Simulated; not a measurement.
Pt LVII, 22 electrons, occupied as [Ne] 3s2 3p5.5 3d4.5 (fractional occupations, a model configuration). Calculated with a radial shooting solver on a logarithmic mesh with Libxc functionals: Dirac Kohn-Sham, PBEsol, spin-unpolarised, spherical densities, finite nucleus; open shells are shared between the two j in proportion to 2j + 1; Fermi nuclear charge, rms radius 5.427 fm.

Radial electron density D(r) = 4 pi r^2 rho(r):

```
   r/bohr * D(r) (the largest magnitude, 136, reaches the edge; | marks zero)
 0.001106 |    *
 0.001227 |    *
 0.001373 |     *
 0.001523 |      *
 0.001703 |        *
 0.001905 |         *
 0.002114 |           *
 0.002365 |            *
 0.002624 |              *
 0.002935 |                 *
 0.003256 |                   *
 0.003642 |                     *
 0.004042 |                        *
 0.004521 |                           *
 0.005056 |                              *
  0.00561 |                                 *
 0.006275 |                                    *
 0.006963 |                                      *
 0.007788 |                                        *
 0.008642 |                                          *
 0.009666 |                                           *
  0.01073 |                                            *
    0.012 |                                            *
  0.01342 |                                            *
  0.01489 |                                           *
  0.01665 |                                         *
  0.01848 |                                        *
  0.02067 |                                       *
  0.02293 |                                       *
  0.02565 |                                       *
  0.02846 |                                        *
  0.03184 |                                           *
  0.03561 |                                              *
  0.03951 |                                                  *
   0.0442 |                                                     *
  0.04904 |                                                      *
  0.05485 |                                                      *
  0.06086 |                                                   *
  0.06808 |                                              *
  0.07554 |                                         *
  0.08449 |                                    *
   0.0945 |                                *
   0.1049 |                              *
   0.1173 |                               *
   0.1301 |                                *
   0.1456 |                                 *
   0.1615 |                                 *
   0.1807 |                             *
   0.2005 |                        *
   0.2242 |                 *
   0.2508 |           *
   0.2783 |      *
   0.3113 |  *
   0.3454 |*
   0.3863 *
   0.4286 *
   0.4794 *
    0.532 *
    0.595 *
```

D(r) has 3 maxima, at r = 0.0116, 0.0506, 0.149 bohr, and minima at 0.0231, 0.108 bohr, inside which lie 2.05, 11.17 electrons.

Timing: the calculation behind this took 0.09 s of wall time on one thread (processor not recorded).
